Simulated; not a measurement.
`CN([SiH3])[SiH2]O` + `C[NH][GeH3]` → `C[N]([GeH3])[SiH2]O` + `CN[SiH3]`  (ligand exchange at the Si–N bond)

Gas-phase electronic energies from the program, PBE0-D4/def2-TZVP geometries. CCSD(T)/CBS is the MP2 limit (def2-TZVPP, def2-QZVPP) plus CCSD(T) − MP2 in def2-TZVPP, frozen cores. DFT in def2-TZVPP. For Ge outer-core shells are correlated without core-valence functions, which leaves a few kJ/mol of doubt a bond. Scalar relativity is left out up to krypton. One conformer a species, not always the lowest.

`CN([SiH3])[SiH2]O`:

Z-matrix (Å, degrees):
```
C
N 1 1.461
H 1 1.095 2 111.0
H 1 1.094 2 110.6 3 -118.7
H 1 1.096 2 112.4 3 120.6
Si 2 1.730 1 116.0 3 -47.9
Si 2 1.719 1 119.4 3 139.7
H 6 1.483 2 108.5 1 179.4
H 6 1.490 2 109.8 1 58.6
H 6 1.491 2 111.6 1 -59.9
O 7 1.648 2 116.0 1 84.5
H 7 1.477 2 108.4 1 -158.6
H 7 1.489 2 106.0 1 -36.3
H 11 0.958 7 118.2 2 -75.3
```

`C[NH][GeH3]`:

Cartesian coordinates in Å:
```
C -0.701 -1.069 -0.577
N -0.632 0.341 -0.248
Ge 0.913 0.975 0.521
H -1.600 -1.277 -1.165
H -0.702 -1.746 0.290
H 0.156 -1.341 -1.201
H -1.464 0.651 0.236
H 0.692 2.464 0.824
H 2.040 0.771 -0.505
H 1.298 0.231 1.825
```

`C[N]([GeH3])[SiH2]O`:

Z-matrix (Å, degrees):
```
C
N 1 1.455
H 1 1.096 2 111.3
H 1 1.094 2 110.4 3 -118.7
H 1 1.098 2 112.8 3 120.9
Ge 2 1.845 1 115.3 3 -53.4
Si 2 1.711 1 121.1 3 136.8
H 6 1.533 2 107.9 1 179.0
H 6 1.541 2 107.9 1 58.3
H 6 1.542 2 109.9 1 -60.0
O 7 1.650 2 116.7 1 88.3
H 7 1.479 2 108.5 1 -155.5
H 7 1.490 2 106.0 1 -33.2
H 11 0.958 7 118.0 2 -71.7
```

`CN[SiH3]`:

Z-matrix (Å, degrees):
```
C
N 1 1.447
H 1 1.093 2 109.5
H 1 1.094 2 110.9 3 -117.8
H 1 1.098 2 113.8 3 120.2
Si 2 1.716 1 123.0 3 -36.9
H 2 1.007 1 113.6 3 170.5
H 6 1.486 2 107.4 1 175.3
H 6 1.488 2 108.6 1 55.3
H 6 1.496 2 115.3 1 -64.3
```

| level | ΔE (kcal/mol) |
| --- | --- |
| r2SCAN | -0.6 |
| CCSD/CBS(def2) | -0.8 |

Q: What does CCSD(T)/CBS give? (Best estimate.)

A: the program gave: -0.8 kcal/mol. The listed levels differ from it by 0.2, 0.0 kcal/mol.

Largest T1 diagnostic among the species: 0.012.

CCSD(T)/CBS has its own doubt, a few kJ/mol and more with outer-core shells, so smaller differences from it don't rank the levels.

Wall-clock times of runs on species here (10 to 14 atoms): PBE0-D4/def2-TZVPP single point (4 runs), 4 to 10 s each on 2 threads, plus one NVIDIA H100 GPU for 2 of the runs; MP2/def2-QZVPP single point (4 runs), 6.5 to 35 s each on 2 threads, plus one NVIDIA H100 GPU for 2 of the runs; CCSD(T)/def2-TZVPP single point (4 runs), 8.5 s to 2.7 min each on 2 threads, plus one NVIDIA H100 GPU for 2 of the runs; PBE0-D4/def2-TZVP relaxation (4 runs), 31 s to 1.9 min each on 2 threads, plus one NVIDIA H100 GPU for 2 of the runs; PBE0-D4/def2-TZVP vibrational analysis (2 runs), 2.8 min each on 2 threads. The processor was AMD EPYC 7R13 (where recorded). Some hosts and some GPUs were shared, and the program was a development build.
